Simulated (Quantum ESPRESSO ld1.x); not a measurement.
All-electron atom: Fr26+ in [Kr] 4d10 4f14 5s1.

Method: non-relativistic Kohn-Sham, LDA (Slater exchange, VWN5 correlation), spin-unpolarised, spherical densities, point nucleus; relativity is left out, which matters for an element this heavy; computed with ld1.x of Quantum ESPRESSO 7.5.

Energy parts (eV):
part                       energy
total                  -603839.90
kinetic                 603688.64
electron-nucleus      -1392175.84
Hartree                 194525.57
exchange-correlation     -9878.26

Orbitals (lengths in bohr, moments of r in powers of bohr; <r^-3> diverges for s and p1/2; r(max) is where P^2 peaks):
1s: occ. 2; eigenvalue (eV) -90034.588; <r> 0.01740; r(max) 0.012; <r^2> 0.0004043
2s: occ. 2; eigenvalue (eV) -15965.552; <r> 0.07295; r(max) 0.063; <r^2> 0.006232
2p: occ. 6; eigenvalue (eV) -15442.548; <r^-3> 23620; <r> 0.06154; r(max) 0.049; <r^2> 0.004581
3s: occ. 2; eigenvalue (eV) -4416.029; <r> 0.1824; r(max) 0.170; <r^2> 0.03786
3p: occ. 6; eigenvalue (eV) -4162.766; <r^-3> 5287; <r> 0.1731; r(max) 0.160; <r^2> 0.03462
3d: occ. 10; eigenvalue (eV) -3688.988; <r^-3> 956.4; <r> 0.1503; r(max) 0.125; <r^2> 0.02632
4s: occ. 2; eigenvalue (eV) -1535.080; <r> 0.3903; r(max) 0.373; <r^2> 0.1711
4p: occ. 6; eigenvalue (eV) -1420.341; <r^-3> 1352; <r> 0.3902; r(max) 0.370; <r^2> 0.1722
4d: occ. 10; eigenvalue (eV) -1207.046; <r^-3> 223.7; <r> 0.3872; r(max) 0.356; <r^2> 0.1718
4f: occ. 14; eigenvalue (eV) -913.916; <r^-3> 56.12; <r> 0.3747; r(max) 0.305; <r^2> 0.1631
5s: occ. 1; eigenvalue (eV) -745.070; <r> 0.7435; r(max) 0.737; <r^2> 0.6143
5p: occ. 0; eigenvalue (eV) -696.554; <r^-3> 423.7; <r> 0.7609; r(max) 0.754; <r^2> 0.6455
6s: occ. 0; eigenvalue (eV) -445.558; <r> 1.212; r(max) 1.26; <r^2> 1.633

The highest occupied level is 5s at -745.07 eV. The density falls to 0.001 e/bohr^3 at r = 1.46 bohr. Virial ratio -V/T = 2.00025. For comparison, the ionisation energy in NIST's Atomic Spectra Database is 850 eV (theoretical). In exact Kohn-Sham theory the highest level is minus the ionisation energy, but local and semilocal functionals leave it too shallow, through self-interaction and a potential that decays too fast; potentials with the right tail come closer. Summed over all electrons, <r^2> = 6.579 bohr^2, which gives a Langevin (diamagnetic) susceptibility term of -5.21 x 10^-6 cm^3/mol.

Beside tabulated values, note that spin-unpolarised runs miss the spin-polarisation part of the exchange energy of open shells.

Timing: the run behind this needed 1.5 s of wall time on one thread (processor not recorded).
